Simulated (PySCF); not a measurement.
A PySCF script (with the pyscf-properties extension) for the NMR shieldings of SMILES [SeH][SiH2]O[C@@H](C=C)O[SiH3], C3H10O2SeSi2, on a GFN2-xTB geometry:

```python
import basis_set_exchange as bse
import numpy as np
from pyscf import gto, dft
from pyscf.prop import nmr

atoms = """
C    -1.069694    2.857451    0.337743
C     0.001000    2.098044    0.222577
C    -0.036765    0.593561    0.186883
O    -1.319102    0.129957    0.080421
Si   -1.902513   -1.388363    0.077283
O     0.757819    0.162780   -0.871138
Si    1.755955   -1.096257   -0.980311
Se    2.322507   -1.696327    1.150507
H    -1.001066    3.931093    0.360131
H    -2.050768    2.421511    0.414989
H     0.998513    2.503174    0.136006
H     0.407868    0.211928    1.135197
H    -1.336490   -2.162812    1.184644
H    -1.602972   -2.069333   -1.185086
H    -3.310892   -1.067064    0.236017
H     1.116958   -2.241959   -1.617170
H     2.912033   -0.551824   -1.673031
H     3.348851   -2.629242    0.792680
"""
names = dict.fromkeys(["C", "O", "Si", "Se", "H"], "pcSseg-1")
basis = {el: gto.basis.parse(bse.get_basis(n, elements=[el], fmt="nwchem")) for el, n in names.items()}
mol = gto.M(atom=atoms, basis=basis, charge=0, verbose=0)
mf = dft.RKS(mol, xc="PBE0")
mf.grids.level = 2
mf.grids.alignment = dft.numint.BLKSIZE   # the property module wants whole blocks of grid points
mf.conv_tol = 1e-9
mf.kernel()

calc = nmr.RKS(mf)   # GIAO
C = mf.mo_coeff
Co = C[:, mf.mo_occ > 0]
resp = mf.gen_response(singlet=True, hermi=2)
def vind(x):   # induced exchange potential for any number of trial vectors
    d = np.einsum("pi,xij,qj->xpq", C, 2 * x.reshape(-1, C.shape[1], Co.shape[1]), Co, optimize=True)
    return np.einsum("xpq,pi,qj->xij", resp(d - d.transpose(0, 2, 1)), C, Co, optimize=True).ravel()
mo1, _ = nmr.rhf.solve_mo1(calc, with_cphf=vind)
sigma = calc.kernel(mo1)
for i, s in enumerate(sigma):   # ppm
    print("%2d %-2s %9.2f" % (i, mol.atom_pure_symbol(i), np.trace(s) / 3))
```

Q: Give the expected output.

A: 
```
 0 C      63.24
 1 C      40.39
 2 C      91.90
 3 O     271.26
 4 Si    386.20
 5 O     252.66
 6 Si    359.13
 7 Se   2254.89
 8 H      26.05
 9 H      25.72
10 H      25.60
11 H      26.13
12 H      26.40
13 H      26.52
14 H      26.70
15 H      25.42
16 H      25.77
17 H      31.80
```

These numbers come from an equivalent density-fitted implementation of the same equations, which agrees with the script to about 0.01 ppm for H and up to a few tenths of a ppm for heavy atoms, so last digits may differ.

Relativistic effects, spin–orbit coupling among them, are left out; they matter for Se and for the light atoms bonded to it.

Size and cost of the density-fitted run: 224 basis functions, 93 s wall time on 1 thread of an Arm Neoverse N1, shared host; peak memory 0.95 GiB.
